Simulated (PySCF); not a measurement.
Vertical excitation energies

NbCpOMe2, C7H11NbO (singlet state).
SMILES: `[CH3][Nb+]1234([CH3])(=[O])<-[cH]5[cH]->1[cH]->2[cH-]->3[cH]->45`

Method used: TDDFT CAM-B3LYP/def2-SVPD, vertical, gas phase, core orbitals frozen in the response, def2 core potentials past Kr (PySCF 2.14.0, density-fitted response routines). Geometry: PBE0-D3(BJ)/def2-SVP; no solvent, vibrations or thermal averaging. Spin–orbit coupling is left out.

**Question.** List the vertical singlet excitations with oscillator strengths and describe the spectrum.

**Answer.** 

```tsv
state	E (eV)	E (hartree)	f	|μ| (D)	main configurations (H = HOMO, L = LUMO)
S1	4.18	0.1536	0.0017	0.33	H-1→L (61%), H-3→L (36%)
S2	4.22	0.1553	0.031	1.40	H→L (91%)
S3	4.61	0.1692	0.012	0.82	H-2→L (89%)
S4	4.78	0.1755	0.022	1.11	H-3→L (59%), H-1→L (37%)
S5	5.64	0.2072	0.018	0.92	H→L+1 (60%), H→L+2 (15%), H→L+3 (10%)
S6	5.64	0.2074	0.011	0.71	H→L+2 (67%), H→L+1 (18%)
S7	5.80	0.2131	0.0023	0.32	H-1→L+1 (72%), H-3→L+1 (10%)
S8	5.81	0.2136	0.0012	0.23	H-5→L (91%)
S9	5.87	0.2157	0.0034	0.39	H-4→L (94%)
```

Triplets, Tamm–Dancoff:

| state | E (eV) | λ (nm) | main configurations (H = HOMO, L = LUMO) |
| --- | --- | --- | --- |
| T1 | 3.82 | 324.2 | H-1→L (63%), H-3→L (33%) |
| T2 | 3.89 | 318.7 | H→L (67%), H-2→L (30%) |
| T3 | 4.06 | 305.7 | H-2→L (67%), H→L (30%) |
| T4 | 4.30 | 288.5 | H-3→L (61%), H-1→L (33%) |

The lowest singlet comes at 297 nm (403 kJ/mol) in the ultraviolet; it is very weak; its leading configuration is HOMO-1→LUMO (61%). The most intense listed level is S2 at 4.22 eV (293 nm, f = 0.031), 0.05 eV above S1. S5/S6 lie within about 0.01 eV of each other. For S1 the Löwdin share of niobium is 10% in HOMO-1 and 61% in LUMO; for S2 the Löwdin share of niobium is at most 18% in HOMO and 61% in LUMO. Orbital energies (eV): HOMO-3 -9.58, HOMO-2 -9.34, HOMO-1 -8.83, HOMO -8.57, LUMO -0.88, LUMO+1 0.64, LUMO+2 0.81. Weighted by f, the mean energy of these states is 4.89 eV. Of the 9 states listed, 5 reach f = 0.01 and none stays under 0.0005. Orbitals of the list HOMO-3 to LUMO+2 that lie within 0.01 eV of each other are written together with a slash and their weights summed (≥ marks a lower bound); for degenerate orbitals outside that list single weights are arbitrary. The window holds the lowest 10 singlets. The highest level found (6.07 eV, f 0.0042 so far) is left out, since the window may have cut off a degenerate partner.

Run time: the TDDFT CAM-B3LYP/def2-SVPD run behind this (20 atoms in its input) took 2.7 min of wall time on one thread of Intel Xeon Platinum 8259CL, with a peak memory of 1.8 GiB. The host was shared, so the time is rough.
